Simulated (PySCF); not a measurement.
Species: C₈H₇PS.
Atom-mapped SMILES: `[CH:1]#[C:2][c:3]1[p:4][cH:5][c:6]([CH:7]2[CH2:8][CH2:9]2)[s:10]1` (hydrogens: H11 on C1; H12 on C5; H13 on C7; H14, H15 on C8; H16, H17 on C9)

The same species was optimised twice, with GFN2-xTB and with PBE0-D3(BJ)/def2-SVP (PySCF), and the same property calculations (PySCF, gas phase) were run on both structures.

```tsv
coordinate	GFN2-xTB	PBE0-D3(BJ)/def2-SVP	change
C2–C3 (Å)	1.395	1.411	+0.016
C5–C6 (Å)	1.360	1.375	+0.015
C3–S10 (Å)	1.740	1.726	-0.014
C6–S10 (Å)	1.730	1.718	-0.012
C1≡C2 (Å)	1.204	1.216	+0.012
C6–C7 (Å)	1.470	1.480	+0.010
C3–P4 (Å)	1.725	1.731	+0.006
C7–C8 (Å)	1.508	1.509	+0.001
C7–C9 (Å)	1.508	1.508	0.000
P4–C5 (Å)	1.760	1.760	0.000
C8–C9 (Å)	1.491	1.491	0.000
C3–S10–C6 (°)	95.2	96.9	+1.7
P4–C3–S10 (°)	117.3	116.3	-1.0
C2–C3–P4 (°)	124.5	125.4	+0.9
C5–C6–S10 (°)	115.6	114.7	-0.9
C5–C6–C7 (°)	127.3	128.0	+0.7
C3–P4–C5 (°)	92.9	93.5	+0.6
P4–C5–C6 (°)	119.0	118.6	-0.4
C6–C7–C9 (°)	120.4	120.2	-0.2
C5–C6–C7–C8 (°)	35	35	0
```

Rotational constants: A = 2597, B = 597.8, C = 505.1 MHz (GFN2-xTB) against A = 2596, B = 591.6, C = 500.7 MHz (PBE0-D3(BJ)/def2-SVP). Point groups within 0.08 Å: Cs and Cs.

On the GFN2-xTB structure: HOMO (eV) -6.34 [PBE0/pcSseg-1]; LUMO (eV) -1.88 [PBE0/pcSseg-1]; dipole (D) 2.56 [PBE0/pcSseg-1]; GIAO shielding of C1 (ppm) 84.9 [PBE0/pcSseg-1]; GIAO shielding of C2 (ppm) 103.9 [PBE0/pcSseg-1]; GIAO shielding of C3 (ppm) 22.3 [PBE0/pcSseg-1]; GIAO shielding of P4 (ppm) 33.5 [PBE0/pcSseg-1]; GIAO shielding of C5 (ppm) 48.8 [PBE0/pcSseg-1]; GIAO shielding of C6 (ppm) 13.9 [PBE0/pcSseg-1]; GIAO shielding of C7 (ppm) 171.8 [PBE0/pcSseg-1]; GIAO shielding of C8/C9 (mean) (ppm) 169.4 [PBE0/pcSseg-1].

**Question.** What do these properties become on the PBE0-D3(BJ)/def2-SVP structure?

**Answer.** 
```json
{"property": "HOMO (eV)", "level": "PBE0/pcSseg-1", "on GFN2-xTB": "-6.34", "on PBE0-D3(BJ)/def2-SVP": "-6.37", "change": "-0.03"}
{"property": "LUMO (eV)", "level": "PBE0/pcSseg-1", "on GFN2-xTB": "-1.88", "on PBE0-D3(BJ)/def2-SVP": "-1.86", "change": "+0.02"}
{"property": "dipole (D)", "level": "PBE0/pcSseg-1", "on GFN2-xTB": "2.56", "on PBE0-D3(BJ)/def2-SVP": "2.58", "change": "+0.02"}
{"property": "energy, GFN2-xTB geometry as zero (kcal/mol)", "level": "PBE0/pcSseg-1", "on GFN2-xTB": "0.0", "on PBE0-D3(BJ)/def2-SVP": "-0.5", "change": "-0.5"}
{"property": "GIAO shielding of C1 (ppm)", "level": "PBE0/pcSseg-1", "on GFN2-xTB": "84.9", "on PBE0-D3(BJ)/def2-SVP": "83.5", "change": "-1.4"}
{"property": "GIAO shielding of C2 (ppm)", "level": "PBE0/pcSseg-1", "on GFN2-xTB": "103.9", "on PBE0-D3(BJ)/def2-SVP": "103.9", "change": "0.0"}
{"property": "GIAO shielding of C3 (ppm)", "level": "PBE0/pcSseg-1", "on GFN2-xTB": "22.3", "on PBE0-D3(BJ)/def2-SVP": "24.0", "change": "+1.7"}
{"property": "GIAO shielding of P4 (ppm)", "level": "PBE0/pcSseg-1", "on GFN2-xTB": "33.5", "on PBE0-D3(BJ)/def2-SVP": "31.4", "change": "-2.1"}
{"property": "GIAO shielding of C5 (ppm)", "level": "PBE0/pcSseg-1", "on GFN2-xTB": "48.8", "on PBE0-D3(BJ)/def2-SVP": "46.0", "change": "-2.8"}
{"property": "GIAO shielding of C6 (ppm)", "level": "PBE0/pcSseg-1", "on GFN2-xTB": "13.9", "on PBE0-D3(BJ)/def2-SVP": "13.8", "change": "-0.1"}
{"property": "GIAO shielding of C7 (ppm)", "level": "PBE0/pcSseg-1", "on GFN2-xTB": "171.8", "on PBE0-D3(BJ)/def2-SVP": "170.6", "change": "-1.2"}
{"property": "GIAO shielding of C8/C9 (mean) (ppm)", "level": "PBE0/pcSseg-1", "on GFN2-xTB": "169.4", "on PBE0-D3(BJ)/def2-SVP": "167.5", "change": "-1.9"}
```

The heavy atoms differ by 0.023 Å rms after alignment. Among bonds between heavy atoms C2–C3 and C5–C6 change most and about equally (+0.015 to +0.016 Å). Changes are differences of the printed values. Neither structure is proved a minimum here.

The values belong to the conformer `[CH:1]#[C:2][c:3]1[p:4][cH:5][c:6]([CH:7]2[CH2:8][CH2:9]2)[s:10]1`: C5–C6–C7–C8 35°.

Wall time of the runs with 17 atoms in the input: PBE0/pcSseg-1 NMR shielding (2 runs), 38 s to 2 min each; PBE0-D3(BJ)/def2-SVP geometry optimisation, 2.1 min. They ran on one thread of Arm Neoverse V2 (where recorded). Each time covers all that its run computed. Some hosts were shared, so the times are rough.
